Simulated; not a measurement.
The gradient vanishes at this geometry of HfCl2(OH)2.

```xyz
7

Hf    -0.2838     0.0000    -0.3056
O     -0.6998     0.0000     1.5581
H     -0.7648     0.0000     2.5105
O      1.6054     0.0000    -0.5833
H      2.5600     0.0000    -0.5774
Cl    -1.2085     1.9493    -1.3012
Cl    -1.2085    -1.9493    -1.3012
```
Charge 0, spin multiplicity 1.

Is this stationary point a minimum or a saddle point for B3LYP (VWN5)/def2-TZVP with def2 ECPs, restricted as run? Give the evidence from the Hessian.

Minimum. Vibrational wavenumbers (cm⁻¹): 97, 125, 142, 147, 151, 176, 232, 263, 286, 359, 364, 696, 718, 3953, 3956. Spin–orbit coupling is left out, which matters for heavy atoms.
